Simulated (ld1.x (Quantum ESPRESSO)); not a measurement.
## Building the PAW potential for tungsten (LDA (PZ), scalar-relativistic).

Input for ld1.x (Quantum ESPRESSO) 7.5:

```
&input
   title='W', zed=74., rel=1, dft='PZ', iswitch=3,
   config='[Xe] 4f14 5d4 6s0.5 6p0',
   nld=3, rlderiv=3.05, eminld=-3.0, emaxld=5.0, deld=0.02
 /
 &inputp
   pseudotype=3, lpaw=.true., tm=.true., lloc=-1, rcloc=1.25,
   nlcc=.true., new_core_ps=.true.,
   which_augfun='PSQ', rmatch_augfun_nc=.true.,
   file_pseudopw='W.UPF', file_wfcaegen='ae.wfc', file_wfcncgen='nc.wfc', file_beta='beta', file_chi='chi', file_wfcusgen='us.wfc'
 /
6
6S  1  0   0.50   0.00  1.95  2.35  0.0
6S  1  0   0.00  -0.60  1.95  2.35  0.0
6P  2  1   0.00   0.00  1.60  1.60  0.0
6P  2  1   0.00   2.90  1.60  1.60  0.0
5D  3  2   4.00   0.00  2.50  2.80  0.0
5D  3  2   0.00  -0.70  2.50  2.80  0.0
 &test
   configts(1)='5d4 6s0.5 6p0'
 /
```

Command:

```bash
ld1.x < W.in > W.out
```

Output (shortened: banner, matrices, multipoles, cross overlaps and the repeated all-electron block are left out):

```
[... start of the log left out ...]
     s(4S/4S) =  1.000000  <r> =   0.4498  <r2> =    0.2284  r(max) =   0.4204
     s(4P/4P) =  1.000000  <r> =   0.4783  <r2> =    0.2603  r(max) =   0.4419
     s(3D/3D) =  1.000000  <r> =   0.1824  <r2> =    0.0390  r(max) =   0.1490
     s(5S/5S) =  1.000000  <r> =   1.0664  <r2> =    1.2784  r(max) =   0.9593
     s(5P/5P) =  1.000000  <r> =   1.2481  <r2> =    1.7674  r(max) =   1.0870
     s(4D/4D) =  1.000000  <r> =   0.5116  <r2> =    0.3034  r(max) =   0.4531
     s(4F/4F) =  1.000000  <r> =   0.6077  <r2> =    0.4642  r(max) =   0.4257
     s(5D/5D) =  1.000000  <r> =   1.9198  <r2> =    4.3593  r(max) =   1.4858
     s(6S/6S) =  1.000000  <r> =   2.8508  <r2> =    9.1206  r(max) =   2.5116
     s(6P/6P) =  1.000000  <r> =   3.6285  <r2> =   14.8101  r(max) =   3.1849

     ------------------------ End of All-electron run ------------------------

     --------------------- Generating PAW atomic setup --------------------

      Generating local potential from pseudized AE potential:
      Matching radius rcloc =   1.2500

      Local pseudo, rcloc= 1.247 Estimated cut-off energy=    15.74 Ry

      Computing core charge for nlcc:

       r > 1.56 : true rho core
      Core charge pseudized with two Bessel functions
      Integrated core pseudo-charge :  15.50
      Wfc-us  6S rcutus= 2.330  Estimated cut-off energy=     7.87 Ry
      Wfc-us  6S rcutus= 2.330  Estimated cut-off energy=     8.58 Ry
      Wfc-us  5D rcutus= 2.776  Estimated cut-off energy=    15.37 Ry
      Wfc-us  5D rcutus= 2.776  Estimated cut-off energy=    22.12 Ry

 %%%%%%%%%%%%%%%%%%%%%%%%%%%%%%%%%%%%%%%%%%%%%%%%%%%%%%%%%%%%%%%%%%%%%%%%%%%%%%
     Error in routine invmat (3):
     error in DGETRF
 %%%%%%%%%%%%%%%%%%%%%%%%%%%%%%%%%%%%%%%%%%%%%%%%%%%%%%%%%%%%%%%%%%%%%%%%%%%%%%

     stopping ...
```

The run stopped because a PAW channel has rcut = rcutus, so it is not pseudised and its block of the matrix B = ⟨φ|χ⟩ is zero.

The run took about 0.14 s on one core of a shared server CPU.
